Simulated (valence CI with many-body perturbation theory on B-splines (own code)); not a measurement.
Ra LVI: fill in the table

Method: configuration interaction combined with many-body perturbation theory (CI+MBPT): five valence electrons over a frozen Dirac-Fock core [Ar] 3d10, a basis of 9 s, 9 p, 8 d, 6 f, 3 g, 1 h functions for each j, with the one-electron correlation potential Σ1, the two-electron term Σ2, the three-electron term Σ3, Breit, model QED; selected CI, second order for the rest (own B-spline code, finite nucleus).

The last digits are not significant, and no measured levels were compared; by estimate large intervals hold to a few tenths of a per cent, small ones and those within an open d or f shell to about a per cent. Among the levels kept, up to 350 cm⁻¹ of a level comes from second order outside the variational space, and about a tenth of that is noise between levels of different J, which matters for small intervals.

```
                             Level  E (eV)
        (4s^2 4p1/2^2 4p3/2) J=3/2    0.00
        (4s^2 4p1/2^2 4d3/2) J=3/2  205.07
        (4s^2 4p1/2 4p3/2^2) J=3/2       ?
        (4s^2 4p1/2 4p3/2^2) J=5/2  241.56
        (4s^2 4p1/2 4p3/2^2) J=1/2  250.43
        (4s^2 4p1/2^2 4d5/2) J=5/2  264.60
        (4s 4p1/2^2 4p3/2^2) J=5/2       ?
        (4s 4p1/2^2 4p3/2^2) J=1/2       ?
        (4s 4p1/2^2 4p3/2^2) J=3/2  393.20
(4s^2 4p1/2 4p3/2 4d3/2) J=5/2 [a]  438.45
(4s^2 4p1/2 4p3/2 4d3/2) J=3/2 [a]       ?
(4s^2 4p1/2 4p3/2 4d3/2) J=1/2 [a]  439.53
    (4s^2 4p1/2 4p3/2 4d3/2) J=7/2  445.63
(4s^2 4p1/2 4p3/2 4d3/2) J=5/2 [b]  464.51
(4s^2 4p1/2 4p3/2 4d3/2) J=3/2 [b]       ?
(4s^2 4p1/2 4p3/2 4d3/2) J=1/2 [b]       ?
              (4s^2 4p3/2^3) J=3/2  486.38
(4s^2 4p1/2 4p3/2 4d5/2) J=7/2 [a]  488.72
        (4s^2 4p1/2^2 4f5/2) J=5/2  490.48
    (4s^2 4p1/2 4p3/2 4d5/2) J=9/2  496.59
```

Levels are named by their leading jj configuration (3d3/2^4 stands for four electrons in 3d with j = 3/2), which in mixed levels can hold well under half, so a name can repeat and another be missing. Letters in brackets count levels of one name in rising energy.

(1) The levels stand in rising order. What does the calculation give for the missing energies?

Results:

(1) (4s^2 4p1/2 4p3/2^2) J=3/2 234.69; (4s 4p1/2^2 4p3/2^2) J=5/2 371.69; (4s 4p1/2^2 4p3/2^2) J=1/2 391.22; (4s^2 4p1/2 4p3/2 4d3/2) J=3/2 [a] 439.45; (4s^2 4p1/2 4p3/2 4d3/2) J=3/2 [b] 466.98; (4s^2 4p1/2 4p3/2 4d3/2) J=1/2 [b] 468.10.

The calculation behind this needed 3.7 min on one thread of Arm Neoverse V1. The host was shared with other jobs, which can slow a run.
